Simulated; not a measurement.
Consider the redistribution: `FB1B[SiH2]1` + `CBN[SiH3]` → `CB1B[SiH2]1` + `FBN[SiH3]`.

Calculated with an electronic-structure code (gas phase, PBE0-D4/def2-TZVP geometries, no zero-point term in ΔE). CCSD(T)/CBS adds triple-zeta CCSD(T) − MP2 to the extrapolated MP2 energy (def2 sets, frozen cores). DFT in def2-TZVPP. B3LYP here is the variant with VWN-RPA as its local correlation; programs differ in this. HSE06 is defined as in plane-wave codes. Each species was taken in one conformer, which may not be the lowest.

`FB1B[SiH2]1`:

Cartesian coordinates in Å:
```
F -0.204 -2.264 -0.939
B 0.345 -1.362 -0.224
B 0.872 -0.164 0.579
Si -0.494 0.936 -0.034
H 1.771 0.067 1.316
H -0.760 2.367 0.272
H -1.529 0.420 -0.970
```

`CBN[SiH3]`:

Z-matrix (Å, degrees):
```
C
B 1 1.567
H 1 1.096 2 109.8
H 1 1.094 2 115.7 3 -122.1
H 1 1.095 2 109.9 3 115.5
N 2 1.407 1 122.4 3 121.5
H 2 1.203 1 120.0 3 -58.4
Si 6 1.744 2 127.3 1 0.0
H 6 1.009 2 116.8 1 -179.9
H 8 1.486 6 111.6 2 -60.8
H 8 1.486 6 111.5 2 60.4
H 8 1.486 6 107.1 2 179.8
```

`CB1B[SiH2]1`:

Cartesian coordinates in Å:
```
C -0.288 -0.819 -1.495
B -0.020 -0.768 0.008
B 0.251 -0.546 1.487
Si 0.237 1.300 1.129
H -0.315 0.185 -1.928
H 0.495 -1.383 -2.011
H -1.250 -1.298 -1.704
H 0.427 -0.979 2.577
H 0.024 1.930 -0.200
H 0.439 2.377 2.137
```

`FBN[SiH3]`:

Cartesian coordinates in Å:
```
F -1.303 0.402 -1.595
B 0.017 0.185 -1.547
N 0.602 -0.061 -0.299
Si -0.227 -0.114 1.241
H 0.639 0.210 -2.568
H 1.597 -0.221 -0.293
H -0.877 1.185 1.540
H -1.255 -1.183 1.255
H 0.807 -0.403 2.266
```

```tsv
level	ΔE (kJ/mol)	difference from CCSD(T)/CBS
LDA (SPW92)	-18.7	3.2
PBE-D4	-17.0	4.9
revPBE-D4	-13.4	8.5
BLYP-D4	-14.8	7.1
r2SCAN-D4	-20.5	1.4
PBE0-D4	-19.2	2.7
B3LYP-D4	-17.6	4.3
r2SCANh-D4	-20.9	1.0
r2SCAN0-D4	-21.5	0.4
CAM-B3LYP-D4	-18.7	3.2
ωB97X-V	-19.2	2.7
ωB97M-V	-18.8	3.1
B2PLYP	-21.4	0.5
PBE-QIDH	-22.3	-0.4
PBE	-18.8	3.1
revPBE	-18.8	3.1
BLYP	-18.8	3.1
r2SCAN	-20.9	1.0
PBE0	-20.7	1.2
B3LYP	-20.5	1.4
r2SCANh	-21.4	0.5
r2SCAN0	-22.0	-0.1
HSE06	-20.7	1.2
BHLYP	-22.4	-0.5
CAM-B3LYP	-20.2	1.7
LC-ωPBE	-19.5	2.4
RPA@PBE/def2-TZVPP	-18.5	3.4
MP2/def2-SVP	-20.6	1.3
CCSD/def2-SVP	-19.4	2.5
CCSD(T)/def2-SVP	-18.9	3.0
HF/def2-TZVPP	-23.1	-1.2
MP2/def2-TZVPP	-22.5	-0.6
SCS-MP2/def2-TZVPP	-22.0	-0.1
CCSD/def2-TZVPP	-20.7	1.2
CCSD(T)/def2-TZVPP	-20.8	1.1
HF/def2-QZVPP	-22.4	-0.5
MP2/def2-QZVPP	-22.9	-1.0
SCS-MP2/def2-QZVPP	-22.3	-0.4
MP2/CBS(def2)	-23.6	-1.7
CCSD/CBS(def2)	-21.8	0.1
CCSD(T)/CBS	-21.9	0
```

Largest T1 diagnostic among the species: 0.016.

From BLYP to BHLYP (50 % exact exchange), in def2-TZVPP and without D4, ΔE moves by −3.6 kJ/mol. Leaving LDA and LC-ωPBE aside and taking each functional with its dispersion term where it has one, the values spread over 8.8 kJ/mol, from PBE-QIDH to revPBE-D4.

CCSD(T)/CBS has its own doubt, a few kJ/mol and more with outer-core shells, so smaller differences from it don't rank the levels.

Wall-clock times of runs on species here (7 to 12 atoms): revPBE-D4/def2-TZVPP single point (4 runs), 1.2 to 2.5 s each; PBE-D4/def2-TZVPP single point (4 runs), 1.6 to 3.2 s each; B3LYP-D4/def2-TZVPP single point (4 runs), 2.5 to 5.5 s each; r2SCAN-D4/def2-TZVPP single point (4 runs), 2.5 to 6.5 s each; MP2/def2-QZVPP single point (4 runs), 12 to 26 s each; PBE0-D4/def2-TZVP vibrational analysis (4 runs), 58 s to 2.7 min each. They ran on 2 threads of various Arm Neoverse and Intel Xeon processors. The hosts were shared, and the program was a development build.
